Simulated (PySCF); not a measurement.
Ligand exchange on a metal centre used in film growth or etching (MOX3, M = Nb). Gas-phase values, no solvent. One relaxed conformer stands for each flexible species; it need not be the lowest.

Computed with PySCF with B3LYP-D3(BJ)/def2-TZVP // TPSS-D3(BJ)/def2-SVP. B3LYP has the VWN-RPA correlation part, as in Gaussian. 

```csv
species,HOMO (eV),coordination number
X = F,-10.35,4
X = OH ([Nb(=O)(OH)3]),-9.02,4
X = OCH3 ([Nb(=O)(OCH3)3]),-7.86,4
X = H ([Nb(=O)(H)3]),-8.99,4
X = SH ([Nb(=O)(SH)3]),-7.36,4
```
